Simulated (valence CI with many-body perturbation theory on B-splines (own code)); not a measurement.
Pa60+: electric-dipole lines

Computed by valence CI with perturbative core correlation (CI+MBPT): three valence electrons over a frozen Dirac-Fock core [Ar] 3d10, a basis of 11 s, 11 p, 9 d, 7 f, 5 g, 2 h, 1 i functions for each j, with the one-electron correlation potential Σ1, the two-electron term Σ2, the three-electron term Σ3, Breit, model QED; selected CI, second order for the rest (own B-spline code, finite nucleus).

No measured spectrum was set against this ion. As an estimate, large intervals hold to a few tenths of a per cent, small ones and those within an open d or f shell to about a per cent.

Lines 151 to 200 of 274 in falling wavelength, among levels below 9649.6 × 10³ cm⁻¹, chosen from the strongest by gf and those to the six lowest levels. Wavelengths and rates use the calculated energies. Electric multipoles are in the length gauge, E1 and E2 with the static RPA response of the core. Weak lines are less certain than strong ones. Lines between different terms over intervals too small for the method are left out, as are lines whose strength nearly cancels. The highest levels of a list are the least certain.

Levels are named by their leading jj configuration (3d3/2^4 stands for four electrons in 3d with j = 3/2), which in mixed levels can hold well under half, so a name can repeat and another be missing. Letters in brackets count levels of one name in rising energy.

```
λ vac (Å)                          Upper                       Lower   A (s⁻¹)  log gf  Branch %
    27.69  (4p1/2 4p3/2 4d3/2) J=3/2 [b]      (4s 4p1/2 4d3/2) J=1/2  9.07e+11   -0.38      12.1
    27.66  (4p1/2 4p3/2 4d5/2) J=7/2 [b]  (4s 4p1/2 4d5/2) J=5/2 [b]  7.05e+11   -0.19      24.2
    27.65          (4p1/2 4p3/2^2) J=1/2  (4s 4p1/2 4p3/2) J=3/2 [b]  2.99e+12   -0.16      72.6
    27.61      (4p1/2 4p3/2 4d3/2) J=7/2      (4s 4p1/2 4d3/2) J=5/2  2.69e+12    0.39      94.8
    27.57          (4p1/2^2 4p3/2) J=3/2          (4s 4p1/2^2) J=1/2  1.48e+12   -0.17      88.7
    27.54  (4p1/2 4p3/2 4d3/2) J=1/2 [b]      (4s 4p1/2 4d3/2) J=1/2  1.54e+12   -0.46      22.8
    27.53  (4p1/2 4p3/2 4d5/2) J=3/2 [a]  (4s 4p1/2 4d5/2) J=5/2 [a]  7.15e+11   -0.49      25.0
    27.52  (4p1/2 4p3/2 4d3/2) J=5/2 [a]  (4s 4p1/2 4d3/2) J=3/2 [a]  1.08e+12   -0.13      51.3
    27.52     (4s 4p1/2 4p3/2) J=3/2 [b]          (4s^2 4p1/2) J=1/2  2.20e+12    0.00      98.0
    27.47      (4p1/2 4p3/2 4d5/2) J=1/2      (4s 4p1/2 4d5/2) J=3/2  1.53e+12   -0.46      58.7
    27.44          (4p1/2 4p3/2^2) J=3/2      (4s 4p1/2 4p3/2) J=5/2  3.37e+11   -0.82       6.4
    27.42  (4p1/2 4p3/2 4d5/2) J=5/2 [a]  (4s 4p1/2 4d5/2) J=5/2 [a]  1.95e+11   -0.88       7.5
    27.40             (4s 4p3/2^2) J=1/2          (4s^2 4p3/2) J=3/2  2.78e+12   -0.20      99.7
    27.37     (4s 4p3/2 4d3/2) J=5/2 [b]          (4s^2 4d3/2) J=3/2  5.59e+12    0.58      62.2
    27.37         (4s 4p1/2 4p3/2) J=1/2          (4s^2 4p1/2) J=1/2  3.90e+12   -0.06      98.7
    27.36  (4p1/2 4p3/2 4d5/2) J=3/2 [b]  (4s 4p1/2 4d5/2) J=5/2 [b]  1.81e+12   -0.09      57.1
    27.34          (4p1/2 4p3/2^2) J=5/2      (4s 4p1/2 4p3/2) J=5/2  1.58e+12    0.03      43.9
    27.34     (4s 4p3/2 4d3/2) J=1/2 [b]          (4s^2 4d3/2) J=3/2  4.27e+12   -0.02      48.4
    27.33  (4p1/2 4p3/2 4d3/2) J=3/2 [a]  (4s 4p1/2 4d3/2) J=3/2 [a]  1.84e+12   -0.08      62.9
    27.31  (4p1/2 4p3/2 4d3/2) J=1/2 [a]  (4s 4p1/2 4d3/2) J=3/2 [a]  2.73e+12   -0.21      94.8
    27.23     (4s 4p3/2 4d5/2) J=3/2 [b]          (4s^2 4d5/2) J=5/2  3.38e+12    0.18      78.6
    27.17  (4p1/2 4p3/2 4d5/2) J=7/2 [b]      (4s 4p1/2 4d5/2) J=7/2  9.25e+11   -0.09      31.8
    27.14             (4s 4p3/2^2) J=3/2          (4s^2 4p3/2) J=3/2  5.78e+12    0.41     100.0
    26.97     (4s 4p3/2 4d5/2) J=5/2 [b]          (4s^2 4d5/2) J=5/2  3.16e+12    0.32      66.3
    26.74          (4p1/2 4p3/2^2) J=3/2  (4s 4p1/2 4p3/2) J=3/2 [a]  2.41e+12    0.01      45.8
    26.66  (4p1/2 4p3/2 4d5/2) J=5/2 [b]  (4s 4p1/2 4d5/2) J=5/2 [a]  1.18e+12   -0.12      30.5
    26.64          (4p1/2 4p3/2^2) J=5/2  (4s 4p1/2 4p3/2) J=3/2 [a]  5.72e+09   -2.44       0.2
    26.54  (4p1/2 4p3/2 4d3/2) J=5/2 [b]      (4s 4p1/2 4d3/2) J=5/2  2.00e+11   -0.90       2.8
    26.38  (4p1/2 4p3/2 4d5/2) J=3/2 [b]  (4s 4p1/2 4d5/2) J=5/2 [a]  2.57e+11   -0.97       8.1
    26.05          (4p1/2 4p3/2^2) J=1/2  (4s 4p1/2 4p3/2) J=3/2 [a]  1.40e+11   -1.54       3.4
    25.93  (4p1/2 4p3/2 4d3/2) J=5/2 [b]  (4s 4p1/2 4d3/2) J=3/2 [a]  2.87e+11   -0.76       4.0
    25.20     (4s 4p1/2 4d3/2) J=3/2 [a]          (4s 4p1/2^2) J=1/2  1.35e+11   -1.29      69.5
    25.05     (4s 4p3/2 4d3/2) J=3/2 [a]  (4s 4p1/2 4p3/2) J=3/2 [b]  1.15e+10   -2.36       0.3
    25.04     (4s 4p3/2 4d3/2) J=1/2 [a]  (4s 4p1/2 4p3/2) J=3/2 [b]  1.44e+11   -1.57       3.7
    25.02     (4s 4p3/2 4d3/2) J=5/2 [a]  (4s 4p1/2 4p3/2) J=3/2 [b]  1.07e+11   -1.22       2.2
    25.01  (4p1/2 4p3/2 4d3/2) J=3/2 [a]       (4p1/2^2 4p3/2) J=3/2  2.89e+11   -0.97       9.9
    24.80             (4s 4d3/2^2) J=3/2  (4s 4p1/2 4d3/2) J=3/2 [b]  2.86e+11   -0.98       3.4
    24.65             (4s 4d3/2^2) J=3/2      (4s 4p1/2 4d3/2) J=1/2  3.68e+12    0.13      44.0
    24.55          (4p1/2^2 4d3/2) J=3/2          (4s^2 4p3/2) J=3/2  8.44e+08   -3.52       0.3
    24.38             (4s 4d3/2^2) J=5/2  (4s 4p1/2 4d3/2) J=3/2 [b]  5.13e+12    0.44      54.1
    24.28     (4s 4p3/2 4d3/2) J=3/2 [a]      (4s 4p1/2 4p3/2) J=5/2  7.13e+11   -0.60      16.4
    24.25     (4s 4p3/2 4d3/2) J=5/2 [a]      (4s 4p1/2 4p3/2) J=5/2  2.94e+12    0.19      59.1
    24.11     (4s 4p3/2 4d3/2) J=3/2 [b]      (4s 4p1/2 4p3/2) J=1/2  2.39e+12   -0.08      31.7
    24.00         (4s 4p3/2 4d3/2) J=7/2      (4s 4p1/2 4p3/2) J=5/2  3.91e+12    0.43      98.4
    24.00     (4s 4p3/2 4d3/2) J=3/2 [b]  (4s 4p1/2 4p3/2) J=3/2 [b]  2.60e+12   -0.05      34.4
    23.97             (4s 4d3/2^2) J=1/2  (4s 4p1/2 4d3/2) J=3/2 [b]  5.59e+12   -0.02      62.0
    23.91  (4p1/2 4p3/2 4d3/2) J=3/2 [b]       (4p1/2^2 4p3/2) J=3/2  5.80e+12    0.30      77.2
    23.83             (4s 4d3/2^2) J=1/2      (4s 4p1/2 4d3/2) J=1/2  3.28e+12   -0.25      36.4
    23.83  (4p1/2 4p3/2 4d3/2) J=5/2 [b]       (4p1/2^2 4p3/2) J=3/2  3.90e+12    0.30      54.3
    23.82             (4s 4d3/2^2) J=3/2      (4s 4p1/2 4d3/2) J=5/2  3.26e+11   -0.96       3.9
```

Timing: the run behind this took 1.8 min (wall time) on one thread of Arm Neoverse V1. The host was shared with other jobs, which can slow a run.
